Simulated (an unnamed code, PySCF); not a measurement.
Gas-phase reaction R1 + 2 R2 + 3 R3 → 5 P1 + P2, each structure at its B3LYP-D3(BJ)/def2-SVP stationary point, reached from a drawn start (curvature not checked).
R1: CH4 (SMILES C), charge 0, multiplicity 1.
P1: H2 (SMILES [H][H]), charge 0, multiplicity 1.
R2, H2O (SMILES O) (charge 0, multiplicity 1):
```xyz
3

O      0.000     0.000     0.401
H      0.000     0.757    -0.200
H      0.000    -0.757    -0.200
```
R3, SiH4 (SMILES [SiH4]) (charge 0, multiplicity 1):
```csv
atom,x (Å),y (Å),z (Å)
Si,0.0000,0.0000,0.0000
H,0.8605,0.8605,0.8605
H,-0.8605,-0.8605,0.8605
H,-0.8605,0.8605,-0.8605
H,0.8605,-0.8605,-0.8605
```
P2: CH10O2Si3 (SMILES C[SiH](O[SiH3])O[SiH3]), charge 0, multiplicity 1.

P less R. No zero-point or thermal terms. One arrangement of each flexible species, with no search for the lowest.

Cores are frozen in the correlated methods. CBS(a, b) extrapolates the correlation energy as X⁻³ and adds the Hartree–Fock energy of set b.

Run with the unnamed code; PySCF for the D3/D4 terms. No computed number here is a measurement.

### Question
Predict the reaction energy from MP2/CBS(cc-pV(T+d)Z, cc-pV(Q+d)Z) + ΔCCSD(T)/cc-pV(T+d)Z.

### Answer
-72.7 kcal/mol

### Question
Give the reaction energy at the level r2SCAN-D3(BJ)/def2-TZVPP.

### Answer
-74.3 kcal/mol

### Question
Give the reaction energy at the level BLYP-D3(BJ)/def2-TZVPP.

### Answer
-72.2 kcal/mol
